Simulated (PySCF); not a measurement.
## Removing an electron from allyl acetate

Species: allyl acetate, C5H8O2.
Cartesian coordinates in Å at the PBE0-D3(BJ)/def2-SVP level; atoms count from 1:
```xyz
15
C5H8O2 angstrom
C      2.7359    0.6730   -0.2933
C      1.8958   -0.1881   -0.8660
C      0.9630   -1.0752   -0.1057
O     -0.4005   -0.7602   -0.3993
C     -0.9622    0.2073    0.3441
C     -2.3622    0.5070   -0.1070
O     -0.4049    0.7542    1.2583
H      2.7793    0.7891    0.7940
H      3.4052    1.2992   -0.8892
H      1.8502   -0.2689   -1.9588
H      1.1356   -0.9903    0.9769
H      1.0810   -2.1245   -0.4140
H     -3.0427    0.4041    0.7499
H     -2.6797   -0.1522   -0.9229
H     -2.4097    1.5556   -0.4345
```

Level: PBE0/def2-SVPD (PySCF). Frontier orbitals with their largest atomic shares (Löwdin; up to four atoms above 4 %):

| orbital | ε (eV) | main atoms |
| --- | --- | --- |
| HOMO−3 | -9.93 | O4 27 %, C3 21 %, H11 12 %, O7 9 % |
| HOMO−2 | -8.83 | O4 38 %, O7 29 %, C3 9 %, C5 7 % |
| HOMO−1 | -8.21 | O7 42 %, C2 14 %, C1 14 %, O4 10 % |
| HOMO | -7.79 | ? |
| LUMO | -0.19 | C1 36 %, C2 30 %, C3 7 %, H9 6 % |
| LUMO+1 | 0.24 | C5 37 %, O7 27 %, O4 15 %, C6 9 % |
| LUMO+2 | 0.83 | C6 18 %, C5 12 %, C2 10 %, O4 9 % |

**Question.** What vertical ionisation energy does ΔSCF give, and how far is −ε(HOMO) from it?

**Answer.** ΔSCF: 9.71 eV (936 kJ/mol; threshold wavelength 128 nm); ⟨S²⟩ of the doublet left behind is 0.757, against 0.75 for a pure doublet. −ε(HOMO) is 7.79 eV, 1.92 eV below it. For the exact functional −ε(HOMO) would equal the first vertical ionisation energy; PBE0 (global hybrid, 25 % exact exchange) falls short of its own ΔSCF value by 20 %.

**Question.** On which atoms does the HOMO lie?

**Answer.** C1 (terminal =CH2 carbon) 26 %, C2 (alkene CH carbon) 25 %, O7 (ester carbonyl oxygen) 25 %, O4 (ester single-bonded oxygen) 4 %, so no atom holds as much as 40 %. The HOMO−1 lies 0.42 eV lower.

**Question.** What kinetic energy would electrons from this vertical process carry with 118.2 nm light (10.49 eV)?

**Answer.** 10.49 − 9.71 = 0.78 eV.

**Question.** How many of the 10 lowest singlet excitations (vertical TDDFT, same level) lie below the ionisation energy?

**Answer.** All 10; they run from 5.92 to 8.22 eV.

One conformer (not necessarily the lowest) at the PBE0-D3(BJ)/def2-SVP geometry, without solvent, vibrations or thermal averaging.

Run time: the TDDFT PBE0/def2-SVPD run behind this (15 atoms in its input) needed 3.7 min on one thread (processor not recorded).
